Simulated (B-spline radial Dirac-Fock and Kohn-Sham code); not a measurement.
**How the binding energies of Hs⁸⁵⁺ add up**

System: the Hs⁸⁵⁺ ion in the configuration [Ar] 3d5 (predicted ground configuration); nuclear rms radius 5.9666 fm (A = 269).

Input of the calculation (task.json; shells as n, l, electrons):

```json
{"items": [{
  "Z": 108,
  "q": 85,
  "cfg": [[1, 0, 2], [2, 0, 2], [2, 1, 6], [3, 0, 2], [3, 1, 6], [3, 2, 5]],
  "A": 269,
  "rrms": 5.9666,
  "do": ["binding"]
}]}
```

Command: `python xray_run.py task.json out`

Calculated with a radial B-spline solver, using relaxed Dirac-Fock hole states (ΔSCF) with Breit and QED corrections and a finite nucleus. Electron correlation is not included. Energies are counted from the vacuum level.

All terms are in eV, carry their sign (relaxation lowers the binding energy) and add up to the binding energy; ⟨r⟩ is the mean radius of the orbital in the initial state.

```tsv
subshell	−ε (Koopmans)	relaxation	Breit	QED	binding energy	⟨r⟩ (bohr)
1s	181974.3	-59.42	-853.75	-461.79	180599.3	0.011
2s	42324.8	-17.03	-117.08	-86.93	42103.8	0.043
2p1/2	41340.2	-22.61	-193.22	-16.07	41108.3	0.034
2p3/2	32409.2	-15.00	-85.16	-13.49	32295.6	0.046
3s	16000.7	-2.52	-28.62	-21.57	15947.9	0.110
3p1/2	15576.6	-3.32	-46.25	-4.90	15522.2	0.102
3p3/2	13242.3	-2.03	-20.09	-4.63	13215.6	0.122
3d	12450.9	-2.74	-14.32	0.11	12434.0	0.109
```

For the deepest level, K (1s), the Breit terms make up -0.473 % of the binding energy, QED -0.256 % and orbital relaxation -0.033 %.

Spin-orbit splittings: 2p 8812.7 eV, 3p 2306.6 eV.

Going to the tabulated ground configuration of the next ion removes an electron from M4,5 (3d), computed at 12434.0 eV. NIST lists 12250 ± 220 eV as the ionisation energy of this species (theoretical), -183.97 eV from the computed value, within the stated uncertainty.
